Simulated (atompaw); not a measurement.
## At: PAW (atompaw) pseudisation with PBE, scalar-relativistic reference atom.

atompaw 4.2.0.5 was run on this input:

```
At 85
GGA-PBE scalarrelativistic loggrid 2001 logderivrange -5 5 251
6 6 5 4 0 0
6 1 5
0 0 0
c
c
c
c
c
v
c
c
c
c
v
c
c
v
c
3
2.55 2.45 2.35 2.35
y
-0.3
n
y
3.1
n
y
-2.45
n
y
0.25
n
custom rrkj gramschmidtortho besselshape
4 0 troulliermartins
1.60
2.55
2.55
2.55
2.55
2.55
2.55
PWSCFOUT
UPFDX 0.0125d0 UPFXMIN -7.d0 UPFZMESH 85.d0
END
```

Command:

```bash
atompaw < At.input > At.log
```

Output (summary file):

```
[... start of the log left out ...]
 PAW parameters:
       lmax =            3
         rc =    2.5566135395916043
        irc =         1502
   rc_shape =    2.4529212251856136
    rc_vloc =    2.3534343780879672
    rc_core =    2.3534343780879672
   Vloc: Norm-conserving Troullier-Martins with l= 4;e=   0.0000E+00
   Projector type: RRKJ pseudization + Gram-Schmidt ortho.
   Bessel compensation charge shape zeroed at   2.4529E+00

 Number of basis functions     7
 No.   n  nodes  l      Energy         Cp coeff         Occ
  1    6    5    0   -0.1423979E+01  0.1000000E+01  0.2000000E+01
  2  999    6    0   -0.3000000E+00 -0.2686603E-01  0.0000000E+00
  3    6    4    1   -0.4900264E+00  0.1000000E+01  0.5000000E+01
  4  999    5    1    0.3100000E+01  0.9420678E-01  0.0000000E+00
  5    5    2    2   -0.2912290E+01  0.1000000E+01  0.1000000E+02
  6  999    3    2   -0.2450000E+01  0.7051003E+00  0.0000000E+00
  7  999    1    3    0.2500000E+00  0.1000000E+01  0.0000000E+00

 Eigenvalues of overlap operator (in the basis of projectors):
    1       -7.58688841E-01
    2       -2.28928700E-02
    3        8.48815268E-02
    4        4.58589190E-01
    5        1.75320439E+00
    6        1.05551601E+02
    7        2.14467610E+02

The overlap operator has at least one negative eigenvalue!
It might be not positive definite...
Program is stopping.
This probably means that your projectors are too similar
or that your PAW basis is incomplete.
Advice: try to change your input parameters (f.i. : reference energies).
```

The run stopped because the overlap operator built from these waves and projectors is not positive definite.

The run took about 6.7 s on one core of a shared server CPU.
